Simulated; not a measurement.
The cluster NbC8⁺, relaxed as a singlet with RKS PBE-D4/def2-SVP, starting from the GFN2-xTB geometry. Force threshold 0.02 eV/Å.

In the def2 sets Nb takes a core potential; there is no spin–orbit coupling. The restricted singlet is unstable towards broken spin symmetry in Hartree–Fock (as tested in another run); at PBE-D4/def2-SVP this wasn't settled. An occupied level of the charge 1 singlet lies above an empty one (by up to 0.26 eV), so this SCF solution is probably not the lowest. The relaxation made no stability test and no search for a lower SCF solution. No other spin state of charge 1 was run. Another isomer (singlet) lies 1.65 eV lower at PBE0-D4/def2-TZVP; other spin states weren't run for this one.

Start:

Cartesian coordinates in Å:
```
Nb -1.655 -1.381 5.286
C 0.026 0.025 -0.066
C 1.111 0.952 -3.635
C -0.703 -0.608 2.298
C -0.332 -0.292 1.111
C 0.741 0.640 -2.429
C -1.074 -0.917 3.484
C 0.386 0.339 -1.254
C 1.500 1.243 -4.794
```

Estimate the energy that the relaxation releases and the steps that it takes.

0.28 eV, in 7 steps; 57 s on 4 threads of Intel Xeon on a shared host. No frequencies were taken in this run, so the end may be a saddle point.

Does the start keep its bonding and symmetry?

By distances, no bond broke or formed. The bond that changes most is Nb1–C7, from 1.95 to 1.87 Å (atoms count from 1). Point group C∞v at the start, C∞v at the end, both within 0.05 Å.

Predict the relaxed structure.


| atom | x (Å) | y (Å) | z (Å) |
| --- | --- | --- | --- |
| Nb1 | -1.668 | -1.370 | 5.277 |
| C2 | 0.022 | 0.016 | -0.064 |
| C3 | 1.125 | 0.960 | -3.658 |
| C4 | -0.710 | -0.615 | 2.332 |
| C5 | -0.347 | -0.302 | 1.142 |
| C6 | 0.756 | 0.645 | -2.456 |
| C7 | -1.078 | -0.940 | 3.558 |
| C8 | 0.387 | 0.330 | -1.255 |
| C9 | 1.513 | 1.276 | -4.876 |
Bond lengths: 7 × C–C 1.28 to 1.32 Å; 1 × C–Nb 1.87 Å.
